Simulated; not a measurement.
Program: an electronic-structure code.

The input (input.yaml):

```yaml
crystal:
  periodic: [false, false, false]
  atoms:
    - { symbol: C, position_ang: [-0.430008, 0.966785, -0.541947] }
    - { symbol: B, position_ang: [0.096981, -0.491987, -0.258668] }
    - { symbol: "N", position_ang: [0.549323, -0.929339, 0.99607] }
    - { symbol: F, position_ang: [0.122346, -1.387941, -1.271039] }
    - { symbol: H, position_ang: [0.180381, 1.452555, -1.314647] }
    - { symbol: H, position_ang: [-0.429771, 1.615152, 0.341201] }
    - { symbol: H, position_ang: [-1.453977, 0.936745, -0.936726] }
    - { symbol: H, position_ang: [0.883405, -1.870108, 1.155441] }
    - { symbol: H, position_ang: [0.56982, -0.338162, 1.813215] }
basis:
  gaussian: { orbitals: "6-31G*" }
hamiltonian:
  xc: b3lyp
neb:
  order_check: false
  images: 5
  f_tol: 0.05
  max_iterations: 8
  final_atoms:
    - { symbol: H, position_ang: [-0.16286987, -0.67044647, 1.79956263] }
    - { symbol: H, position_ang: [0.80533142, -1.90580153, 1.15453076] }
    - { symbol: H, position_ang: [-0.96044946, 1.36950882, 0.3226258] }
    - { symbol: H, position_ang: [0.29641719, 1.73882327, -0.87073511] }
    - { symbol: H, position_ang: [-1.13560732, 0.85281628, -1.36414149] }
    - { symbol: F, position_ang: [1.01358391, -0.98328942, -1.25522413] }
    - { symbol: "N", position_ang: [0.32341852, -1.03179894, 0.99289373] }
    - { symbol: B, position_ang: [0.32627488, -0.38817901, -0.25447835] }
    - { symbol: C, position_ang: [-0.41759928, 0.972067, -0.54213383] }
  initial_path: idpp
```

Command:

```bash
$ dft run input.yaml --threads 1 --pin off --max-ram 2048MiB --backend cpu --events-out ev --progress --plain --runs-dir out
```

Task: What happens when this is run?

Result: The program refused the input.

```
Error: 8 input errors — fix all and re-run
  1. invalid value for `neb.final_atoms`: atom 0 is H but atom 0 of crystal.atoms is C — the final endpoint must list the same atoms in the same order
  2. invalid value for `neb.final_atoms`: atom 1 is H but atom 1 of crystal.atoms is B — the final endpoint must list the same atoms in the same order
  3. invalid value for `neb.final_atoms`: atom 2 is H but atom 2 of crystal.atoms is N — the final endpoint must list the same atoms in the same order
  4. invalid value for `neb.final_atoms`: atom 3 is H but atom 3 of crystal.atoms is F — the final endpoint must list the same atoms in the same order
  5. invalid value for `neb.final_atoms`: atom 5 is F but atom 5 of crystal.atoms is H — the final endpoint must list the same atoms in the same order
  6. invalid value for `neb.final_atoms`: atom 6 is N but atom 6 of crystal.atoms is H — the final endpoint must list the same atoms in the same order
  7. invalid value for `neb.final_atoms`: atom 7 is B but atom 7 of crystal.atoms is H — the final endpoint must list the same atoms in the same order
  8. invalid value for `neb.final_atoms`: atom 8 is C but atom 8 of crystal.atoms is H — the final endpoint must list the same atoms in the same order
```

Timing: the B3LYP/6-31G* path search behind this (9 atoms in its input) lasted 0.05 s of wall time on one thread of Intel Xeon at 2.5 GHz (Skylake/Cascade Lake). The host was shared with other jobs. The program was a development build.
